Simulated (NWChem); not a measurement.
Molecule: BNH5F; SMILES of its parts FB.N

```xyz
8

B     -0.6637     0.2555     0.0000
H     -1.3048     0.1719     1.0286
H     -1.3048     0.1719    -1.0286
F      0.3279     1.2351     0.0000
N      0.2376    -1.1835     0.0000
H      0.8395    -1.2230    -0.8242
H     -0.3651    -2.0071     0.0000
H      0.8395    -1.2230     0.8242
```
Atoms are numbered in this order, from 1.

Computed with NWChem. Pople sets run with spherical d functions. The geometry was optimised at B3LYP/6-31G* (spherical d). Ions are spin-unrestricted doublets at the neutral geometry; other ion states weren't tried. Functional: LC-ωPBE (HJS hole) with 6-31G*; the question gives the range parameter ω in 1/bohr.

Q: Predict the results for range parameter (1/bohr) 0.60. Quantities: vertical ionisation energy, ΔSCF (eV); −ε(HOMO) (eV).

A: 
```yaml
vertical ionisation energy, ΔSCF (eV): 10.58
"−ε(HOMO) (eV)": 10.88
```
